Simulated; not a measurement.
PBE against PBE0 for [Cl2HSi]+. Each level is taken at its own relaxed geometries (where no basis is named, def2-TZVP; DFT functionals carry a dispersion term only where D3 is named).

The structure compared is the lowest at PBE0 among those that both levels reach and that pass the checks made (modes over 15 cm⁻¹, clear bonding, no singlet with degenerate open orbitals and, where defined, T1 under 0.022 for singlets or 0.03 for open shells and <S²> within 0.1 of the pure value). Its geometry at PBE:

```xyz
4

Cl    -1.7063    -0.8583     0.0302
Si    -0.0004     0.1135    -0.0008
Cl     1.7121    -0.8470    -0.0179
H     -0.0054     1.5918    -0.0115
```
Charge +1, spin multiplicity 1.

```tsv
quantity	PBE	r2SCAN	B3LYP (VWN5)	PBE0
mean Cl–Si bond of the singlet (Å)	1.964	1.949	1.957	…
mean Si–H bond of the singlet (Å)	1.478	1.465	1.463	…
highest mode of the singlet (cm⁻¹)	2254	2328	2330	…
harmonic zero-point energy of the singlet (kcal/mol)	7.12	7.40	7.36	…
```

Problem. Estimate the withheld PBE0 values from the levels shown.

Solution. 
- mean Cl–Si bond of the singlet (Å), PBE0: 1.947
- mean Si–H bond of the singlet (Å), PBE0: 1.467
- highest mode of the singlet (cm⁻¹), PBE0: 2331
- harmonic zero-point energy of the singlet (kcal/mol), PBE0: 7.41

PBE − PBE0: mean Cl–Si bond of the singlet (Å) +0.017; mean Si–H bond of the singlet (Å) +0.012; highest mode of the singlet (cm⁻¹) -78; harmonic zero-point energy of the singlet (kcal/mol) -0.29.

Singlets are unrestricted at PBE, r2SCAN, B3LYP (VWN5), PBE0. Only some starts were tried; other isomers or loose complexes may lie lower. Multiplicity 3 is left out (unconverged or unlike at the two levels, or too high above the lowest end found). Modes are matched by rank, not by symmetry. 

PBE0 is itself an approximate functional, so these are differences between two approximations. Differences are taken before rounding.
Bonds are judged by distance (1.2 times the sum of covalent radii, 1.32 for bridging hydrogen, 1.5 where pieces are held stiffly; atoms across a flat four-ring of two O, N, S or halogen bridges, and doubly bridged s-block atoms, are not joined).
